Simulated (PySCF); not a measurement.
# Gas-phase XPS of cis-Ti(SMe2)2F4, computed

Species: cis-Ti(SMe2)2F4, C4H12F4S2Ti (singlet state).
Bonds: Ti1–S2, Ti1–F11, Ti1–S12, Ti1–F21, Ti1–F22, Ti1–F23, S2–C3, S2–C4, S12–C13, S12–C14. Hydrogens: H5, H6, H7 on C3; H8, H9, H10 on C4; H15, H16, H17 on C13; H18, H19, H20 on C14.

Method: delta-SCF UKS SCAN, pcX-2 on the ionised atom (unc-x2c-TZVPall on a metal), pcseg-1 elsewhere, spin-free X2C in PySCF. Binding energies are ΔSCF values: E(core-ionised, relaxed orbitals) − E(ground state) at a fixed geometry, referred to the vacuum level.

What binding energy does each computed site have?

```
      atom(s)    bonded to     level  binding energy (eV)  2p1/2 (eV)  above the level's lowest (eV)  count
C3/C4/C13/C14    S and 3 H      C 1s               291.36           –                           0.00      4
          Ti1  4 F and 2 S  Ti 2p3/2               464.17      469.89                           0.00      1
      F22/F23           Ti      F 1s               690.37           –                           0.00      2
      F11/F21           Ti      F 1s               690.70           –                          +0.33      2
       S2/S12   2 C and Ti      S 1s              2477.56           –                           0.00      2
```

The listed F 1s values span 0.33 eV, from F22/F23 (bonded to Ti) to F11/F21 (bonded to Ti).

Express the binding energy of S 1s of S2/S12 in atomic units and per mole.

2477.56 eV = 91.0487 Eh = 239048 kJ/mol.

Which photon energy gives electrons from S 1s of S2/S12 a kinetic energy of 50 eV, and what is their de Broglie wavelength?

hν = 2477.56 + 50 = 2527.56 eV, recoil neglected; λ = 12.264 Å/√(E/eV) = 1.73 Å.

Atoms equivalent by their bonding share one computed value, that of the first of them. Not every level is listed. For 2p shells one spin-free hole was relaxed; a mean-field spin–orbit operator and the ground-state splitting of the three 2p orbitals were then diagonalised within the shell. The shell's mean is (2 × 2p3/2 + 2p1/2)/3, and the degeneracies 2j + 1 give areas of 2:1. 2p1/2 minus 2p3/2 (ligand field included): Ti 5.72 eV. Satellites of the metal's 2p lines aren't described. Isolated species at its PBE0-D3(BJ)/def2-SVP geometry, gas phase. Metal 2p energies of this one-determinant scheme are less reliable than its 1s energies.

Timing: the PySCF run behind this (23 atoms in its input) needed 1.8 min of wall time on 2 threads of Intel Xeon 6975P-C, with a peak memory of 1.6 GiB. The host was shared with other jobs.
